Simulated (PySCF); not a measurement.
S (SMILES [S+]), charge +1, quartet.

The PySCF input:
```python
from pyscf import gto, scf, dft

mol = gto.Mole()
mol.atom = '''
    S     0.00000000    0.00000000    0.00000000
'''
mol.basis = '6-311g**'
mol.charge = 1
mol.spin = 3
mol.verbose = 4
mol.build()

mf = dft.UKS(mol)
mf.xc = 'blyp'
mf.kernel()
```

Question: Give the number of basis functions at the level BLYP/6-311G** (PySCF).

Answer: 26

Question: Estimate the <S^2> that BLYP/6-311G** returns for this input.

Answer: 3.750

These values belong to the state on which the SCF converged, which isn't shown to be the lowest.
